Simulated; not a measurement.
Species: No LXXXIX. Configuration: [Ne] 3s2 3p2.

All-electron calculation, scalar-relativistic Kohn-Sham, PBE, spin-polarised, spherical densities, point nucleus; open shells are filled with parallel spins first (spin-orbit coupling, left out, can overturn this in heavy ions). Program: a radial shooting solver on a logarithmic mesh with Libxc functionals.

Energy parts (eV):
| part | energy |
|---|---|
| total | -689126.57 |
| kinetic | 920336.07 |
| electron-nucleus | -1648831.91 |
| Hartree | 46001.18 |
| exchange-correlation | -6631.91 |

Orbitals (lengths in bohr, moments of r in powers of bohr; r(max) is where P^2 peaks):
orbital  occ.  eigenvalue (eV)       <r^4>    r(max)
1s up       1        -159598.5   1.090e-07  0.006594
1s down     1        -159586.7   1.090e-07  0.006593
2s up       1        -38071.20  0.00001353   0.04052
2s down     1        -38062.27  0.00001352   0.04053
2p up       3        -32023.81  0.00001373   0.03585
2p down     3        -32011.58  0.00001371   0.03586
3s up       1        -15279.85   0.0003813    0.1119
3s down     1        -15238.56   0.0003821    0.1119
3p up       2        -13552.53   0.0004581    0.1157
3p down     0        -13511.78   0.0004596    0.1157
3d up       0        -12564.63   0.0003161   0.09318
3d down     0        -12530.72   0.0003160   0.09296
4s up       0        -8077.352    0.004340    0.2249
4s down     0        -8060.329    0.004356    0.2250

The highest occupied level is 3p up at -13552.5 eV. The density falls to 0.001 e/bohr^3 at r = 0.39 bohr.

The run behind this needed 0.1 s (wall time) on one thread (processor not recorded).
